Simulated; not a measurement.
`BB1CC1` + H–F → `FB1CC1` + BH₃ at 298.15 K and 1 bar (cleavage of the B–B bond).

Computed with an electronic-structure code on PBE0-D4/def2-TZVP structures; ΔE is electronic, products minus reactants. CCSD(T)/CBS adds triple-zeta CCSD(T) − MP2 to the extrapolated MP2 energy (def2 sets, frozen cores). This one scheme is used for every species.

| species | CCSD(T)/CBS energy (Eh) | H − E (kJ/mol) | S (J/(mol·K)) |
| --- | --- | --- | --- |
| `BB1CC1` | -129.22388 | 215.2 | 288.6 |
| H–F | -100.39570 | 33.5 | 173.6 |
| `FB1CC1` | -203.10011 | 166.9 | 273.2 |
| BH₃ | -26.55200 | 78.7 | 188.3 |

H − E and S are ideal-gas, rigid-rotor, harmonic terms from PBE0-D4/def2-TZVP. 1 Eh = 2625.50 kJ/mol, R = 8.31446 J/(mol·K).

Task: By hand: ΔE, ΔH, ΔS and ΔG.

Result: ΔE = (-203.10011) + (-26.55200) − (-129.22388) − (-100.39570) = -0.03253 Eh = -85.4 kJ/mol. Δ(H − E) = 166.9 + 78.7 − 215.2 − 33.5 = -3.1, so ΔH = -88.5 kJ/mol. ΔS = 273.2 + 188.3 − 288.6 − 173.6 = -0.7 J/(mol·K). ΔG = -88.5 − 298.15 × (-0.7)/1000 = -88.3 kJ/mol.

Task: By hand: the equilibrium constant, and the temperature at which ΔG would vanish if ΔH and ΔS stayed fixed.

Result: log₁₀ K = −ΔG/(RT ln 10) = 15.5. ΔG = 0 at ΔH/ΔS = 126429 K, far beyond where these terms or the molecules hold.

The number of gas molecules stays the same, so ΔS is small and ΔH decides. A doubt of 5 kJ/mol in ΔE shifts log₁₀ K by 0.9 here. These are equilibria of isolated gas molecules and say nothing of rates. Largest T1 diagnostic: 0.014 (customary marks: 0.02 for closed shells, 0.045 for open ones).

Wall-clock times of runs on species here (2 to 10 atoms): PBE0-D4/def2-TZVP relaxation (4 runs), 0.76 to 16 s each; PBE0-D4/def2-TZVP vibrational analysis (4 runs), 1.2 s to 1.7 min each. They ran on 2 threads of AMD EPYC 7B13 or Arm Neoverse V1 (where recorded). Some hosts were shared, so the times are rough. The program was a development build.
